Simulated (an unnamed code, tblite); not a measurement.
Species of one formula, C12H12O3W (singlet), each relaxed with PBE-D4/def2-SVP in the unnamed code.

In the def2 sets W takes a core potential; there is no spin–orbit coupling. The xTB rows come from tblite. Correlated methods freeze 15 core orbitals; core or outer-core shells of W are correlated, in sets that lack core-valence functions. Single mean-field runs in def2-TZVP are fitted with def2-universal-jkfit.

A: At MP2/def2-TZVP the test of the restricted singlet for broken spin symmetry was undecided. B: At MP2/def2-TZVP the test of the restricted singlet for broken spin symmetry was undecided.

Other spin states weren't relaxed.

A: W(C6H5iPr)(CO)3 (C₁₂H₁₂O₃W)

B: W(mesitylene)(CO)3 (C₁₂H₁₂O₃W)

Q: Estimate their order by electronic energy at r2SCAN0-D4/def2-TZVP, counted from the lowest.

A: B (0.00) < A (0.36), in eV.

Q: Do the other levels pick the same lowest one?

A: All that were run do. Energies above each level's lowest (eV):

```json
{"level": "GFN1-xTB", "A": "0.36", "B": "0.00"}
{"level": "GFN2-xTB", "A": "0.38", "B": "0.00"}
{"level": "HF/def2-SVP", "A": "0.36", "B": "0.00"}
{"level": "HF/def2-TZVP", "A": "0.32", "B": "0.00"}
{"level": "PBE-D4/def2-SVP", "A": "0.36", "B": "0.00"}
{"level": "PBE-D4/def2-TZVP", "A": "0.37", "B": "0.00"}
{"level": "r2SCAN-D4/def2-TZVP", "A": "0.37", "B": "0.00"}
{"level": "PBE0-D4/def2-SVP", "A": "0.37", "B": "0.00"}
{"level": "PBE0-D4/def2-TZVP", "A": "0.36", "B": "0.00"}
{"level": "r2SCAN0-D4/def2-TZVP", "A": "0.36", "B": "0.00"}
{"level": "MP2/def2-SVP", "A": "0.42", "B": "0.00"}
{"level": "MP2/def2-TZVP", "A": "0.40", "B": "0.00"}
{"level": "CCSD/def2-SVP", "A": "0.36", "B": "0.00"}
{"level": "CCSD(T)/def2-SVP", "A": "0.38", "B": "0.00"}
```
Point groups (tolerance 0.1 Å): A not assigned, B C3.

Cost: timed runs behind this (inputs of 28 atoms), on AMD EPYC 7R13. For example: CCSD(T)/def2-SVP single point in the unnamed code (2 runs), 25 to 29 s each on one NVIDIA H100 GPU, with 2 threads. The times give a sense of scale. The hosts and some GPUs were shared, and the unnamed code was a development build.
